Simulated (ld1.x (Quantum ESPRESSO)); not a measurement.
# Logarithmic derivatives: S (Z = 16), ultrasoft

ld1.x (Quantum ESPRESSO) 7.5 input, shortened:

```
&input
   title='S', zed=16., rel=0, dft='WC', iswitch=3,
   config='[Ne] 3s2 3p4'
 /
 &inputp
   pseudotype=3, tm=.true., lloc=-2, rcloc=1.45,
   nlcc=.false.
 /
4
3S  1  0   2.00   0.00  1.20  1.45  0.0
3S  1  0   0.00  -0.80  1.20  1.45  0.0
3P  2  1   4.00   0.00  1.55  1.70  0.0
3P  2  1   0.00   4.40  1.55  1.70  0.0
 &test
   configts(1)='3s2 3p4'
 /
```

The phase is arctan(r·u′/u) with u = r·R(r), unwrapped; energies in Ry, scanned from -3 to 5 Ry. A pole is an energy at which the radial function vanishes at the test radius. The pseudo phase is shifted by a multiple of π to meet the all-electron one at the reference energy, and phase errors are pseudo minus all-electron; the curves can meet again beyond the range given. Levels narrower than the energy grid can be missing from the lists of poles.

| channel | radius (bohr) | reference energy (Ry) | poles, all-electron | poles, pseudo | unbroken range about the reference energy with phases within 0.05 rad | phase error 1 Ry above the reference energy (rad) |
| --- | --- | --- | --- | --- | --- | --- |
| s | 1.86 | -1.26 | 1.16 | 1.17 | the whole range | +0.000 |
| p | 1.86 | -0.51 | 2.31 | 2.04, 4.31 | below 2.2 | +0.013 |

A Bessel basis up to 400 Ry misses an occupied level by 0.32 Ry, so cutoffs and ghosts were not judged.

Phases in the s channel:

| E (Ry) | all-electron | pseudo |
| --- | --- | --- |
| -3.00 | 0.986 | 0.985 |
| -2.76 | 0.903 | 0.903 |
| -2.52 | 0.788 | 0.788 |
| -2.28 | 0.622 | 0.621 |
| -2.04 | 0.377 | 0.377 |
| -1.80 | 0.037 | 0.037 |
| -1.56 | -0.356 | -0.356 |
| -1.32 | -0.700 | -0.700 |
| -1.08 | -0.949 | -0.949 |
| -0.84 | -1.119 | -1.119 |
| -0.60 | -1.237 | -1.237 |
| -0.36 | -1.322 | -1.322 |
| -0.12 | -1.386 | -1.386 |
| 0.12 | -1.436 | -1.436 |
| 0.36 | -1.476 | -1.476 |
| 0.60 | -1.510 | -1.510 |
| 0.84 | -1.538 | -1.538 |
| 1.08 | -1.563 | -1.563 |
| 1.32 | -1.585 | -1.585 |
| 1.56 | -1.605 | -1.605 |
| 1.80 | -1.624 | -1.623 |
| 2.04 | -1.641 | -1.640 |
| 2.28 | -1.658 | -1.657 |
| 2.52 | -1.674 | -1.673 |
| 2.76 | -1.690 | -1.688 |
| 3.00 | -1.706 | -1.704 |
| 3.24 | -1.722 | -1.720 |
| 3.48 | -1.739 | -1.736 |
| 3.72 | -1.757 | -1.753 |
| 3.96 | -1.776 | -1.771 |
| 4.20 | -1.796 | -1.790 |
| 4.44 | -1.818 | -1.811 |
| 4.68 | -1.842 | -1.834 |
| 4.92 | -1.870 | -1.859 |

Timing: the calculation behind this needed 3.4 s of wall time on one thread (processor not recorded).
